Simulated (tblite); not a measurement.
Run record: tight-binding relaxation, `CCC1=CN2C(F)=CC=CC2=N1`.

Computed with GFN2-xTB geometry optimisation, gas phase (tblite 0.8.0). Start geometry: from a force field or distance geometry. The input is one job of a driver script: a line of settings, then coordinates in Å.

Command:
```bash
OMP_NUM_THREADS=1 python probes_run.py task.json out
```

Input:
```
{"job": {"kind": "relax", "xc": "GFN2-xTB", "basis": "xTB"}, "charge": 0, "multiplicity": 1}
C     -3.364100    -0.263200     0.632800
C     -2.608000    -0.325200    -0.685300
C     -1.130300    -0.156900    -0.474200
C     -0.385700     1.005100    -0.583700
N      0.904100     0.619600    -0.290200
C      2.065400     1.382100    -0.257500
F      2.028400     2.710000    -0.515600
C      3.242800     0.791900     0.048600
C      3.252700    -0.646300     0.317400
C      2.111800    -1.375400     0.277700
C      0.874600    -0.747100    -0.045500
N     -0.346400    -1.230600    -0.146200
H     -3.236500     0.709900     1.134700
H     -3.037600    -1.040400     1.326000
H     -4.446800    -0.388900     0.455000
H     -2.982100     0.441200    -1.347300
H     -2.788100    -1.294400    -1.152200
H     -0.643600     2.015000    -0.808900
H      4.162700     1.350300     0.092900
H      4.204500    -1.106400     0.562700
H      2.113200    -2.433200     0.478900
```

Output:
```
step      E/eV     max force
  0    -937.49674    1.966
  1    -937.61865    0.676
  2    -937.64182    0.476
  3    -937.65819    0.254
  4    -937.66339    0.176
  5    -937.66628    0.125
  6    -937.66872    0.137
  7    -937.67074    0.103
  8    -937.67176    0.070
  9    -937.67233    0.049
... (32 lines left out)
 42    -937.67573    0.013
 43    -937.67575    0.011
 44    -937.67578    0.012
 45    -937.67581    0.014
 46    -937.67584    0.013
 47    -937.67587    0.011
 48    -937.67589    0.012
 49    -937.67592    0.013
 50    -937.67595    0.013
 51    -937.67597    0.009
```

«max force» is the largest atomic force in eV/Å.

Question: From which step on does the largest force stay under 0.1 eV/Å, and how much energy is left to gain from there?

Answer: From step 8 (0.070 eV/Å), 4.2 meV above the end.

Summary of the converged run: energy lowered by 4.1 kcal/mol over 51 steps; largest atomic force 0.009 eV/Å at the end.

Question: Where do the atoms end?

Answer: 0.048 Å rms from the input after alignment:
```
atom  x, y, z in Å
C1    -3.3244   -0.2515    0.6494
C2    -2.5968   -0.3259   -0.6947
C3    -1.1286   -0.1611   -0.5071
C4    -0.3905    1.0002   -0.5935
N5     0.8945    0.6537   -0.3067
C6     2.0464    1.3510   -0.2399
F7     1.9524    2.6673   -0.4985
C8     3.2252    0.7528    0.0722
C9     3.2399   -0.6341    0.3330
C10    2.0884   -1.3668    0.2731
C11    0.8825   -0.7301   -0.0517
N12   -0.3371   -1.2056   -0.1755
H13   -3.1646    0.7183    1.1161
H14   -2.9479   -1.0232    1.3160
H15   -4.3928   -0.3978    0.5094
H16   -2.9681    0.4549   -1.3611
H17   -2.7812   -1.2997   -1.1500
H18   -0.6752    2.0034   -0.8342
H19    4.1251    1.3417    0.1155
H20    4.1772   -1.1048    0.5813
H21    2.0668   -2.4255    0.4671
```

The run took 0.72 s of wall time on one thread of an Arm Neoverse N1 (shared host).
Labels such as C1 count atoms from 1, the log's own numbers from 0.
